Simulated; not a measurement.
All-electron atom: Bk3+ in [Rn] 5f8. Method: scalar-relativistic Kohn-Sham, RPBE, spin-polarised, spherical densities, point nucleus; open shells are filled with parallel spins first (spin-orbit coupling, left out, can overturn this in heavy ions); computed with a radial shooting solver on a logarithmic mesh with Libxc functionals.

Radial electron density D(r) = 4 pi r^2 rho(r):

```
   r/bohr * D(r) (the largest magnitude, 194, reaches the edge; | marks zero)
0.0008258 |      *
 0.000969 |       *
 0.001128 |         *
 0.001324 |           *
 0.001541 |             *
 0.001809 |                *
 0.002106 |                  *
 0.002471 |                      *
 0.002876 |                         *
 0.003376 |                            *
  0.00393 |                                *
 0.004575 |                                  *
 0.005369 |                                     *
  0.00625 |                                       *
 0.007334 |                                        *
 0.008538 |                                       *
  0.01002 |                                      *
  0.01166 |                                     *
  0.01369 |                                   *
  0.01594 |                                  *
   0.0187 |                                   *
  0.02177 |                                      *
  0.02555 |                                            *
  0.02974 |                                                 *
  0.03462 |                                                     *
  0.04063 |                                                      *
   0.0473 |                                                   *
  0.05551 |                                               *
  0.06462 |                                           *
  0.07583 |                                           *
  0.08828 |                                                *
   0.1036 |                                                    *
   0.1206 |                                                   *
   0.1415 |                                            *
   0.1648 |                                    *
   0.1918 |                                 *
   0.2251 |                                   *
   0.2621 |                                      *
   0.3075 |                                    *
    0.358 |                           *
   0.4201 |                  *
   0.4891 |             *
    0.574 |            *
   0.6682 |            *
   0.7841 |          *
   0.9128 |       *
    1.071 |     *
    1.247 |    *
    1.452 |  *
    1.704 | *
    1.983 |*
    2.328 |*
     2.71 *
     3.18 *
    3.702 *
    4.344 *
    5.057 *
    5.935 *
```

D(r) has 4 maxima, at r = 0.00763, 0.0390, 0.110, 0.268 bohr, and minima at 0.0158, 0.0689, 0.193 bohr, inside which lie 1.82, 10.73, 30.27 electrons.

Cost: the run behind this took 0.4 s of wall time on one thread (processor not recorded).
